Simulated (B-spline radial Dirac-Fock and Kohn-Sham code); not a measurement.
# Binding energies of Rn⁷⁸⁺ at several levels of theory

System: Rn⁷⁸⁺ in the configuration [He] 2s2 2p4.

The density-functional columns are spherical, spin-unpolarised Dirac-Kohn-Sham results without Breit or QED terms: −ε is minus the orbital energy of the initial state and ΔSCF the difference of two total energies. The reference in the last column comes from Dirac-Fock energy differences between relaxed states, corrected for Breit and QED terms. All numbers are from a radial B-spline solver, in eV; a selection of levels is shown. The Kohn-Sham columns are given as differences from the reference. For the 1s level of heavy atoms much of the gap between ΔSCF and the reference is the Breit and QED part, -542.5 eV here; for other levels the error of the functional can be larger.

| level | LDA −ε − DF | LDA ΔSCF − DF | Dirac-Fock |
| --- | --- | --- | --- |
| 1s | -208.9 | +558.2 | 107245.7 |
| 2s | -153.9 | +36.9 | 25947.4 |
| 2p | -156.4 | +54.6 | 23557.1 |

Values without a named source are computed, but for edge energies of neutral atoms, which are taken from tables.
